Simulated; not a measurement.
The numbers below are computed, except where a source is named.
K IV, 16 electrons, occupied as [He] 2s2 2p5 3s2 3p4 4p1 (not the ground configuration). Level of theory: Dirac Kohn-Sham, XLYP, spin-unpolarised, spherical densities, finite nucleus; open shells fill j = l - 1/2 first; Fermi nuclear charge, rms radius 3.4349 fm (a radial shooting solver on a logarithmic mesh with Libxc functionals).

Unscreened Slater integrals over Kohn-Sham orbitals (hartree). Large and small components are both included. Empty in this configuration: 3d3/2.

| integral | value |
|---|---|
| F0(4p1/2,4p1/2) | 0.29304 |
| F0(4p1/2,3p3/2) | 0.37343 |
| G2(4p1/2,3p3/2) | 0.031361 |
| F0(4p1/2,3p1/2) | 0.37367 |
| G0(4p1/2,3p1/2) | 0.025992 |
| F0(4p1/2,3s1/2) | 0.37586 |
| G1(4p1/2,3s1/2) | 0.031063 |
| F0(4p1/2,3d3/2) | 0.36850 |
| G1(4p1/2,3d3/2) | 0.038838 |
| F0(3p3/2,3p3/2) | 0.75559 |
| F2(3p3/2,3p3/2) | 0.38282 |
| F0(3p3/2,3p1/2) | 0.75734 |
| G2(3p3/2,3p1/2) | 0.38355 |
| F0(3p3/2,3s1/2) | 0.77422 |
| G1(3p3/2,3s1/2) | 0.51676 |
| F0(3p3/2,3d3/2) | 0.72169 |
| F2(3p3/2,3d3/2) | 0.35353 |
| G1(3p3/2,3d3/2) | 0.43573 |
| G3(3p3/2,3d3/2) | 0.26907 |
| F0(3p1/2,3p1/2) | 0.75909 |
| F0(3p1/2,3s1/2) | 0.77608 |
| G1(3p1/2,3s1/2) | 0.51791 |
| F0(3p1/2,3d3/2) | 0.72329 |
| G1(3p1/2,3d3/2) | 0.43717 |
| F0(3s1/2,3s1/2) | 0.79474 |
| F0(3s1/2,3d3/2) | 0.73933 |
| G2(3s1/2,3d3/2) | 0.33810 |
| F0(3d3/2,3d3/2) | 0.69531 |
| F2(3d3/2,3d3/2) | 0.33798 |

The run behind this took 0.11 s of wall time on one thread (processor not recorded).
